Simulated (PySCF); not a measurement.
## Relativistic terms along the 6-electron series

Hartree-Fock calculated with PySCF 2.14 for the closed shells 1s1/2, 2s1/2, 2p1/2, each ion in its own even-tempered s, p basis with a Gaussian nucleus. DC is four-component Dirac-Coulomb; Gaunt and Breit enter at first order (for levels, after relaxing the spinors in their mean field); X2C-1e keeps the bare 1/r₁₂; QED is absent.

```
  ion  E(DC) (hartree)  X2C-1e − DC (hartree)  Gaunt (hartree)  Breit (hartree)
Ga²⁵⁺        -1361.200                 0.1416           0.6460           0.6134
Zr³⁴⁺        -2324.747                 0.3003            1.443            1.369
Cd⁴²⁺        -3415.121                 0.5170            2.569            2.436
Ba⁵⁰⁺        -4741.165                 0.8255            4.201            3.983
Gd⁵⁸⁺        -6322.913                  1.253            6.465            6.131
Hf⁶⁶⁺        -8186.966                  1.840            9.516            9.029
Tl⁷⁵⁺       -10666.414                  2.770            14.13            13.42
Th⁸⁴⁺       -13620.131                  4.130            20.37            19.37
No⁹⁶⁺       -18484.978                  7.113            32.19            30.68
```

**Question.** With what power of Z does each term grow between Z = 40 and Z = 102?

**Answer.** X2C-1e − DC: 3.38; Gaunt: 3.32; Breit: 3.32. One-electron relativistic terms scale as Z⁴α² at low Z and faster as Zα grows; two-electron ones (picture change, Gaunt, Breit) as Z³α².

Cost: 9 timed runs behind this took 50 s to 2.3 min of wall time each (median 61 s), on one thread of various Arm Neoverse and Intel Xeon processors. The hosts were shared with other jobs.
